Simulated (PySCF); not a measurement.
These are PBE-D3(BJ)/def2-TZVP // PBE0-D3(BJ)/def2-TZVP (PySCF) values and carry that method's errors. Isolated molecules, 0 K electronic values unless said otherwise. Excitations are Tamm–Dancoff values on a coarser integration grid. The basis has no diffuse functions, so Rydberg states are missing or too high.

Reference species (SMILES): `C/C=[SiH]/C` (neutral, multiplicity 1).

| Quantity | Result |
|---|---|
| HOMO–LUMO gap | 3.53 eV |
| dipole moment | 1.09 D |
| T1 excitation (TDA) | 2.70 eV |

After one change: the HOMO–LUMO gap goes up by 3.59 eV; the dipole moment drops by 0.08 D; the T1 excitation (TDA) goes up by 4.24 eV.

Q: Name the change that produced these shifts. The new species is one of these.
A. `C/C=C\[SiH3]`
B. `[SiH3]C1CC1`
C. `C1C[SiH2]C1`
D. `C[SiH]1CC1`

A: B, `[SiH3]C1CC1`
